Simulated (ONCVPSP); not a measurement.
**Reading a pseudo-wave (astatine (At))**

Columns: radius, all-electron u(r) and pseudo u(r) of the 5p shell (level -116.78 eV) of astatine in the configuration [Kr] 4d10 4f14 5s2 5p6 5d10 6s2 6p5; PBEsol, scalar-relativistic, ONCV scheme, ONCVPSP 4.0.1.

```
r (bohr)  all-electron  pseudo
   0.082        0.2241  0.0270
   0.165        0.2536  0.1076
   0.248       -0.5162  0.2366
   0.330       -0.6828  0.4017
   0.413       -0.3023  0.5917
   0.495        0.2428  0.7822
   0.578        0.7262  0.9558
   0.660        1.0497  1.0888
   0.742        1.2183  1.1698
   0.825        1.2626  1.1935
   0.908        1.2197  1.1624
   0.990        1.1251  1.0881
   1.072        1.0046  0.9849
   1.155        0.8743  0.8656
   1.238        0.7469  0.7438
   1.320        0.6304  0.6296
   1.402        0.5263  0.5261
   1.485        0.4345  0.4344
   1.568        0.3562  0.3561
   1.650        0.2910  0.2909
   1.733        0.2360  0.2359
   1.815        0.1911  0.1910
   1.898        0.1539  0.1538
   1.980        0.1238  0.1238
   2.062        0.0994  0.0994
   2.145        0.0794  0.0794
```

Question: How many radial nodes do the two functions have?

Answer: The all-electron 5p function has n − l − 1 = 3 (the table is too coarse to show those close to the nucleus); the pseudo-wave has 0, since the states of the same l below it are removed with the core.

Question: At about which radius was the pseudo-wave matched?

Answer: 1.50 bohr. The columns agree to 0.0005 from 1.40 bohr on; several derivatives are matched, so the curves merge somewhat inside the radius.

Question: Where does each function peak?

Answer: Outermost all-electron maximum near 0.82 bohr, pseudo maximum near 0.82 bohr (to the table’s step).

Question: Is the pseudo-wave norm-conserving?

Answer: Yes: the ONCV scheme keeps the norm inside the radius equal to the all-electron one, which fixes the energy derivative of the logarithmic derivative at the level.

The ONCVPSP run behind this took 6.9 s on one thread (processor not recorded).
